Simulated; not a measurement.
Results of a calculation; reference values are marked as such.
Problem. Bk IV, 94 electrons, occupied as [Rn] 5f7 7p1 (not the ground configuration). Level of theory: Dirac Kohn-Sham, LDA (Slater exchange, Perdew-Wang correlation), spin-unpolarised, spherical densities, finite nucleus; open shells fill j = l - 1/2 first; Fermi nuclear charge, rms radius 5.82 fm (estimated from 0.836 A^(1/3) + 0.57 fm) (a radial shooting solver on a logarithmic mesh with Libxc functionals). Some entries of the table are withheld. Estimate them.

| orbital | occ. | eigenvalue (hartree) | <1/r> (bohr^-1) |
|---|---|---|---|
| 1s1/2 | 2 | (1) | 134.9 |
| 2s1/2 | 2 | -923.3339 | 34.55 |
| 2p1/2 | 2 | -893.4928 | 34.59 |
| 2p3/2 | 4 | -710.0855 | 24.23 |
| 3s1/2 | 2 | -237.9964 | 12.49 |
| 3p1/2 | 2 | -224.0638 | 12.42 |
| 3p3/2 | 4 | -181.2263 | 9.673 |
| 3d3/2 | 4 | -159.0139 | 9.580 |
| 3d5/2 | 6 | -150.5889 | 9.057 |
| 4s1/2 | 2 | -63.43589 | 5.366 |
| 4p1/2 | 2 | -56.99740 | (2) |
| 4p3/2 | 4 | -45.52156 | (3) |
| 4d3/2 | 4 | -35.24949 | 4.143 |
| 4d5/2 | 6 | -33.17880 | 3.958 |
| 4f5/2 | 6 | -19.63650 | 3.713 |
| 4f7/2 | 8 | -19.07289 | 3.644 |
| 5s1/2 | 2 | -15.45578 | 2.426 |
| 5p1/2 | 2 | -12.83706 | 2.317 |
| 5p3/2 | 4 | -9.92528 | 1.957 |
| 5d3/2 | 4 | -6.06652 | 1.740 |
| 5d5/2 | 6 | -5.63062 | 1.668 |
| 6s1/2 | 2 | -3.25216 | 1.035 |
| 6p1/2 | 2 | -2.44953 | 0.9297 |
| 6p3/2 | 4 | -1.94041 | 0.7832 |
| 5f5/2 | 6 | -1.45567 | 1.186 |
| 5f7/2 | 1 | -1.39421 | 1.157 |
| 7p1/2 | 1 | (4) | 0.3790 |
| 7p3/2 | 0 | (5) | 0.3379 |

Solution. 
(1) 1s1/2 eigenvalue (hartree): -4837.713
(2) 4p1/2 <1/r> (bohr^-1): 5.263
(3) 4p3/2 <1/r> (bohr^-1): 4.316
(4) 7p1/2 eigenvalue (hartree): -0.77044
(5) 7p3/2 eigenvalue (hartree): -0.67817

Cost: the run behind this needed 0.19 s (wall time) on one thread (processor not recorded).
